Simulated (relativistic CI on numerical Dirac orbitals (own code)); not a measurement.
# Mc59+: q coefficients and field-shift factors

These numbers are calculated, not measured: Dirac-Coulomb-Breit CI, KLI orbitals optimised for each configuration, derivatives by finite differences, unscaled Slater integrals, QED left out (own radial code, finite nucleus).

Configuration list (outside the closed core [Ar] 3d10): 4s²4p⁶4d¹⁰4f¹⁰, 4s²4p⁶4d⁹4f¹¹, 4s²4p⁵4d¹⁰4f¹¹, 4s4p⁶4d¹⁰4f¹¹, 4p⁶4d¹⁰4f¹², 4p⁶4d¹⁰4f¹⁰5s². Levels of other configurations are missing.

With x = (α/α₀)² − 1 an excitation energy changes as ω = ω₀ + qx; K = 2q/ω₀ is the relative enhancement. Terms are leading LS components, so labels can repeat. The field-shift factor is F = δν/δ⟨r²⟩ for the transition from the lowest level.

Lowest level 4s²4p⁶4d¹⁰4f¹⁰ ⁵I8.

```tsv
Level	ω₀ (cm⁻¹)	q (cm⁻¹)	K	F (GHz/fm²)
4s²4p⁶4d¹⁰4f¹⁰ ³G5	73197	4739	0.129	7.57
4s²4p⁶4d¹⁰4f¹⁰ ³D2	83855	5072	0.121	8.02
4s²4p⁶4d¹⁰4f¹⁰ ³H6	128656	15560	0.242	16.9
4s²4p⁶4d¹⁰4f¹⁰ ³F4	145997	15290	0.209	18
4s²4p⁶4d¹⁰4f¹⁰ ³F4	152561	11250	0.147	17.2
4s²4p⁶4d¹⁰4f¹⁰ ¹D2	216236	23630	0.219	27.4
4s²4p⁶4d¹⁰4f¹⁰ ³P0	331983	39300	0.237	43.3
4s²4p⁶4d¹⁰4f¹⁰ ⁵I7	352587	342600	1.94	170
4s²4p⁶4d¹⁰4f¹⁰ ⁵I8	386379	331400	1.72	169
4s²4p⁶4d¹⁰4f¹⁰ ⁵F5	422187	348400	1.65	178
4s²4p⁶4d¹⁰4f¹⁰ ³G4	424264	345200	1.63	176
4s²4p⁶4d¹⁰4f¹⁰ ³L9	430346	328000	1.52	173
4s²4p⁶4d¹⁰4f¹⁰ ³H6	430590	345000	1.6	178
```

At this charge energies of transitions that change n are usually good to better than 1 %, and those within a shell (Δn = 0) to a few per cent.
